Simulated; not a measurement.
A set of 12 reactions (atomization), with CCSD(T)/CBS values in kJ/mol:

```
                                                               reaction      ΔE
                        `[BH2-]1[SH+][BH2-][SH+]1` → 2 B• + 6 H• + 2 S•  3208.8
                   `C=[N][Al]([NH2])[OH]` → Al• + C• + 5 H• + 2 N• + O•  3819.1
                             `N[SiH](O)Br` → Br• + 4 H• + N• + O• + Si•  2812.5
          `C[O][Ge]([O]C)([O]C)[Se]C` → 4 C• + Ge• + 12 H• + 3 O• + Se•  7890.1
                    `CC[O][Al]([F])[F]` → Al• + 2 C• + 2 F• + 5 H• + O•  4551.5
                            `[AlH2][CH2][GeH3]` → Al• + C• + Ge• + 7 H•  2944.2
                             `C[SiH]1[SiH2]S1` → C• + 6 H• + S• + 2 Si•  3343.9
                                   `OC/C=C/Br` → Br• + 3 C• + 5 H• + O•  3874.1
 `[BH2][GeH]([Se]C)[C](=C)[GaH2]` → B• + 3 C• + Ga• + Ge• + 10 H• + Se•  5719.0
`[CH3][Al@H-]1[Cl+][Al@@H-]([CH3])[Cl+]1` → 2 Al• + 2 C• + 2 Cl• + 8 H•  4777.0
                             `C[O+](C)[GaH3-]` → 2 C• + Ga• + 9 H• + O•  4258.9
                     `[NH2][Al]([OH])[Br]` → Al• + Br• + 3 H• + N• + O•  2489.5
```

Calculated with an electronic-structure code (gas phase, PBE0-D4/def2-TZVP geometries, no zero-point term in ΔE). CCSD(T)/CBS is the MP2 limit (def2-TZVPP, def2-QZVPP) plus CCSD(T) − MP2 in def2-TZVPP, frozen cores. This one scheme is used for every species, atoms too. DFT in def2-TZVPP. B3LYP here is the variant with VWN-RPA as its local correlation; programs differ in this. No spin–orbit coupling; open shells (•) take unrestricted orbitals. Spin–orbit coupling would lower the free atoms: a little for Al, B, C, Cl, F, O, S, Si; clearly for Br, Ga, Ge, Se. Bonds to Br, Ga, Ge, Se are less sure, by a few kJ/mol each and by 10 to 20 or more in all where they break to atoms, as the def2 sets lack core-valence functions. Scalar relativity is left out up to krypton. One conformer a species, not always the lowest. Close contacts that the SMILES don't draw, and that count in the energies: Ga···Se 2.68 Å in `[BH2][GeH]([Se]C)[C](=C)[GaH2]`.

(1) Give the mean, mean absolute and largest difference (level minus CCSD(T)/CBS, kJ/mol) for: PBE0-D4, B2PLYP, PBE, r2SCAN, PBE0, B3LYP, HF/def2-TZVPP, MP2/def2-TZVPP, SCS-MP2/def2-TZVPP, CCSD/def2-TZVPP, HF/def2-QZVPP, MP2/def2-QZVPP, MP2/CBS(def2), CCSD/CBS(def2). (An estimate is asked.)

The largest T1 diagnostic in the set is 0.018, for Al• (customary mark 0.045).

CCSD(T)/CBS is a level of theory with its own doubt, and the functionals carry their triple-zeta basis error, so these figures describe this set and don't rank the functionals.

Results:

(1) Computed: 
```csv
level,mean,mean absolute,largest
PBE0-D4,-20.2,32.5,-51.7
B2PLYP,-62.9,62.9,-119.4
PBE,15.2,38.7,101.5
r2SCAN,-3.7,17.9,48.7
PBE0,-43.9,49.2,-77.5
B3LYP,-67.6,67.6,-134.7
HF/def2-TZVPP,-1132.1,1132.1,-2292.1
MP2/def2-TZVPP,-45.8,47.3,-77.5
SCS-MP2/def2-TZVPP,-64.2,64.2,-107.2
CCSD/def2-TZVPP,-166.7,166.7,-318.8
HF/def2-QZVPP,-1127.1,1127.1,-2286.1
MP2/def2-QZVPP,16.8,31.8,81.5
MP2/CBS(def2),60.3,63.9,136.4
CCSD/CBS(def2),-60.6,60.6,-127.7
```

Wall times of runs on species here (7 to 21 atoms): PBE0-D4/def2-TZVPP single point (12 runs), 1.4 to 6 s each on 2 to 6 threads, plus one NVIDIA H100 GPU for 3 of the runs; MP2/def2-QZVPP single point (12 runs), 3.3 to 42 s each on 2 to 6 threads, plus one NVIDIA H100 GPU for 3 of the runs; PBE0-D4/def2-TZVP relaxation (12 runs), 12 to 93 s each on 2 to 6 threads, plus one NVIDIA H100 GPU for 3 of the runs; CCSD(T)/def2-TZVPP single point (12 runs), 6 s to 8 min each on 2 to 6 threads, plus one NVIDIA H100 GPU for 3 of the runs; PBE0-D4/def2-TZVP vibrational analysis (9 runs), 53 s to 3.4 min each on 2 to 4 threads, plus one NVIDIA H100 GPU for one of the runs. They ran on various AMD EPYC, Arm Neoverse and Intel Xeon processors (where recorded). Some hosts and some GPUs were shared with other jobs. The program was a development build.
